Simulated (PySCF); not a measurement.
FZn, doublet, at a GFN2-xTB geometry (such geometries of metal compounds can be far from the true shape) (the spin is typed, not shown lowest).

Input for PySCF:
```python
from pyscf import gto, scf

mol = gto.M(
    atom='''
Zn   -0.000000   -0.000000   -0.416254
F     0.000000    0.000000    1.387514
''',
    basis='cc-pvdz',
    charge=0,
    spin=1,
    verbose=4,
)

mf = scf.UHF(mol)
mf.kernel()
```

Q: Give the HOMO energy at the level HF/cc-pVDZ in PySCF.

A: -8.99 eV

Q: What is the computed number of basis functions (HF/cc-pVDZ)?

A: 57

Q: Estimate the nuclear repulsion energy that HF/cc-pVDZ returns for this input.

A: 79.2108 Eh

Q: Give the dipole moment at the level HF/cc-pVDZ.

A: 3.33 D

Q: Estimate the <S^2> that HF/cc-pVDZ returns for this input.

A: 0.753

These values belong to the state on which the SCF converged, which isn't shown to be the lowest.
